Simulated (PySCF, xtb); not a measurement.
Al(H)3(HNMe2) (C2H10AlN), SMILES CNC.[AlH3] (of its parts, which are bonded in the computed structure), neutral, multiplicity 1.

Harmonic wavenumbers (cm⁻¹) from GFN2-xTB (xtb) at its own minimum, in rising order: 100, 113, 162, 191, 237, 350, 415, 442, 453, 757, 768, 773, 941, 961, 1002, 1053, 1164, 1201, 1228, 1352, 1406, 1416, 1460, 1468, 1472, 1480, 1652, 1656, 1658, 2953, 2956, 3012, 3017, 3020, 3021, 3297.

### Question
What does PySCF with PBE-D3(BJ)/def2-SVP give at its own minimum? (The exact figures need the calculation; the answer reports its results.)

### Answer
107, 200, 200, 225, 265, 354, 440, 503, 535, 731, 741, 747, 911, 982, 1000, 1050, 1125, 1191, 1221, 1371, 1380, 1399, 1416, 1429, 1430, 1434, 1797, 1797, 1810, 2962, 2964, 3061, 3064, 3097, 3097, 3399. Paired by order, the mean absolute difference is 44 cm⁻¹ and the zero-point energies are 69.5 and 70.7 kcal/mol.
